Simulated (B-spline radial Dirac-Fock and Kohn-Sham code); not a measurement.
## Fm⁵⁹⁺: scattering cross sections and density moments

System: Fm⁵⁹⁺ in the configuration [Kr] 4d5.

The run's input, task.json:

```json
{"items": [{
  "Z": 100,
  "q": 59,
  "cfg": [[1, 0, 2], [2, 0, 2], [2, 1, 6], [3, 0, 2], [3, 1, 6], [3, 2, 10], [4, 0, 2], [4, 1, 6], [4, 2, 5]],
  "A": 257,
  "rrms": 5.8852,
  "do": ["scatter"],
  "s": [0.0, 0.05, 0.06, 0.08, 0.1, 0.12, 0.15, 0.19, 0.24, 0.3, 0.38, 0.48, 0.6, 0.76, 0.95, 1.2, 1.51, 1.89, 2.38, 3.0, 3.77, 4.74, 5.97],
  "pz": [0, 0.1, 0.2, 0.3, 0.4, 0.5, 0.6, 0.8, 1.0, 1.2, 1.4, 1.6, 1.8, 2.0, 2.5, 3.0, 4.0, 5.0, 7.0, 10.0, 15.0, 20.0, 30.0, 40.0, 60.0, 100.0],
  "hv_scatter": [2000, 5000, 8047.8, 10000, 20000, 30000, 50000, 100000]
}]}
```

Run with: `python xray_run.py task.json out`

The computed values come from a radial B-spline solver: configuration-average Dirac-Fock orbitals.

- Sum of ⟨r⟩: 6.217 bohr
- Sum of ⟨r²⟩: 1.456 bohr²
- Sum of ⟨1/r⟩: 797.39 per bohr
- Langevin diamagnetic susceptibility: -1.15 × 10⁻⁶ cm³/mol
- Lamb shielding (α²/3)Σ⟨1/r⟩: 14150 ppm

Coherent scattering is the Thomson cross section weighted by f₀², without anomalous dispersion; incoherent scattering is Klein-Nishina weighted by S. The Lamb formula is the non-relativistic shielding expression. Electron correlation is left out. A dash stands where the photon energy is too low for the impulse approximation behind that column.

| hν (keV) | coherent (b) | incoherent (b) | incoherent per electron (b) |
| --- | --- | --- | --- |
| 2 | 1111 | – | – |
| 5 | 1072 | – | – |
| 8.0478 | 1007 | – | – |
| 10 | 954.5 | – | – |
| 20 | 665.6 | 4.602 | 0.112 |
| 30 | 458.3 | 7.063 | 0.172 |
| 50 | 254.1 | 10.22 | 0.249 |
| 100 | 92.82 | 13.20 | 0.322 |
